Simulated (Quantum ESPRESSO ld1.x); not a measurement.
Input (ld1.x (Quantum ESPRESSO 7.5)):

```
 &input
    atom='Am',
    iswitch=1,
    rel=2,
    dft='PBESOL',
    config='[Rn] 5f6',
    rel_dist='energy',
    verbosity='high',
    lsmall=.true.,
    prefix='ld1',
    max_out_wfc=37,
    file_charge='ld1.rho',
 /
```

Output (excerpt):

```
     Program LD1 v.7.5 starts

     --------------------------- All-electron run ----------------------------

     dirac relativistic calculation

     atomic number is 95.00
     dft =PBESOL   lsd =0 sic =0 latt =0  beta=0.20 tr2=1.0E-14
     Exchange-correlation= PBESOL
                           (   1   4  10   8   0   0   0)
     mesh =2145 r(mesh) =  99.29777 a.u. xmin = -8.00 dx = 0.00800
     1 Ry =  13.60569312 eV, c = 137.03599908

     n l j   nl                  e(Ry)          e(Ha)          e(eV)
     Spin orbit split results
     1 0 0.5 1S 1( 2.00)   -9211.158807994   -4605.579403997-125324.2000487
     2 0 0.5 2S 1( 2.00)   -1742.960068817    -871.480034408 -23714.1798220
     2 1 0.5 2P 1( 2.00)   -1681.943007913    -840.971503956 -22884.0004160
     2 1 1.5 2P 1( 4.00)   -1351.441737308    -675.720868654 -18387.3015514
     3 0 0.5 3S 1( 2.00)    -445.890831847    -222.945415923  -6066.6538245
     3 1 0.5 3P 1( 2.00)    -418.259172815    -209.129586408  -5690.7059512
     3 1 1.5 3P 1( 4.00)    -341.459077046    -170.729538523  -4645.7874164
     4 0 0.5 4S 1( 2.00)    -117.125681726     -58.562840863  -1593.5760824
     4 1 0.5 4P 1( 2.00)    -104.583918368     -52.291959184  -1422.9366989
     4 1 1.5 4P 1( 4.00)     -84.227913446     -42.113956723  -1145.9791427
     3 2 1.5 3D 1( 4.00)    -298.463900148    -149.231950074  -4060.8082337
     3 2 2.5 3D 1( 6.00)    -283.180552197    -141.590276099  -3852.8676916
     5 0 0.5 5S 1( 2.00)     -27.854090569     -13.927045284   -378.9742085
     5 1 0.5 5P 1( 2.00)     -22.869585081     -11.434792541   -311.1565565
     5 1 1.5 5P 1( 4.00)     -17.851395849      -8.925697924   -242.8806137
     4 2 1.5 4D 1( 4.00)     -64.493018902     -32.246509451   -877.4722238
     4 2 2.5 4D 1( 6.00)     -60.793199001     -30.396599501   -827.1336096
     6 0 0.5 6S 1( 2.00)      -5.671880847      -2.835940424    -77.1698702
     5 2 1.5 5D 1( 4.00)     -10.592069507      -5.296034753   -144.1124472
     5 2 2.5 5D 1( 6.00)      -9.844687675      -4.922343837   -133.9437994
     4 3 2.5 4F 1( 6.00)     -34.809204993     -17.404602497   -473.6033610
     4 3 3.5 4F 1( 8.00)     -33.818374601     -16.909187300   -460.1224267
     6 1 0.5 6P 1( 2.00)      -4.199722205      -2.099861103    -57.1401315
     6 1 1.5 6P 1( 4.00)      -3.363026122      -1.681513061    -45.7563014
     5 3 2.5 5F 1( 6.00)      -2.182272029      -1.091136014    -29.6913235
     5 3 3.5 5F 1( 0.00)      -2.089306116      -1.044653058    -28.4264579
     Averaged results
     1 0     1S 1( 2.00)   -9211.158807994   -4605.579403997-125324.2000487
     2 0     2S 1( 2.00)   -1742.960068817    -871.480034408 -23714.1798220
     2 1     2P 1( 6.00)   -1461.608827510    -730.804413755 -19886.2011730
     3 0     3S 1( 2.00)    -445.890831847    -222.945415923  -6066.6538245
     3 1     3P 1( 6.00)    -367.059108969    -183.529554485  -4994.0935946
     4 0     4S 1( 2.00)    -117.125681726     -58.562840863  -1593.5760824
     4 1     4P 1( 6.00)     -91.013248420     -45.506624210  -1238.2983281
     3 2     3D 1(10.00)    -289.293891378    -144.646945689  -3936.0439084
     5 0     5S 1( 2.00)     -27.854090569     -13.927045284   -378.9742085
     5 1     5P 1( 6.00)     -19.524125593      -9.762062796   -265.6392613
     4 2     4D 1(10.00)     -62.273126962     -31.136563481   -847.2690552
     6 0     6S 1( 2.00)      -5.671880847      -2.835940424    -77.1698702
     5 2     5D 1(10.00)     -10.143640407      -5.071820204   -138.0112585
     4 3     4F 1(14.00)     -34.243016197     -17.121508099   -465.8999700
     6 1     6P 1( 6.00)      -3.641924816      -1.820962408    -49.5509114
     5 3     5F 1( 6.00)      -2.129148650      -1.064574325    -28.9685431

     final scf error:  8.6E-15 reached in  36 iterations

     Etot =  -61024.461513 Ry,  -30512.230756 Ha, -830280.096340 eV

     Ekin =   76329.506366 Ry,   38164.753183 Ha, 1038515.839842 eV
     Encl = -158827.506560 Ry,  -79413.753280 Ha,-2160958.313747 eV
     Eh   =   22474.213874 Ry,   11237.106937 Ha,  305777.257147 eV
     Exc  =   -1000.675192 Ry,    -500.337596 Ha,  -13614.879582 eV
```

Run on one thread of a shared host, so times are rough (Intel(R) Xeon(R) Processor @ 2.60GHz): 0.96 s of CPU time, 0.99 s wall, 36 iterations on 2145 mesh points.
